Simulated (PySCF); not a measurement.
# Levels of Rf⁹¹⁺ from EOM-EA-GCCSD

Reference: closed-shell Rf⁹²⁺, [Ne] 3s2; one electron is added. Calculated with PySCF 2.14, two-component X2C-1e with screened spin-orbit coupling, an uncontracted even-tempered set (16 s from 15 bohr⁻², ratio 2.6; 15 p from 20 bohr⁻², ratio 2.6; 6 d from 20 bohr⁻², ratio 2.8; 4 f from 270 bohr⁻², ratio 2.8); frozen 1s2; the 48 highest virtual spinors dropped; of the others 54 kept and the rest restored at second order. No Breit or QED terms. Binding energies in eV.

```csv
level,Koopmans,second order,EOM-CCSD
3p1/2,16004.4,16005.2,16004.1
3p3/2,13984.1,13986.8,13987.1
3d3/2,13634.2,13648.2,13606.5
3d5/2,13243.7,13241.8,13243.7
```

In EOM-CCSD the overlap with the one-orbital guess is low for 3d3/2 (weight 0.60). That can mean mixing with two-particle, one-hole states, where second order and EOM-CCSD lose accuracy, or only a rotation among the degenerate components of the shell; the terms of those configurations are not listed.

For comparison, the ionisation energy of Rf⁹¹⁺ is 16000 ± 300 eV (theoretical estimate listed by NIST; NIST Atomic Spectra Database, ionization energies).

Only part of the computed levels is shown.
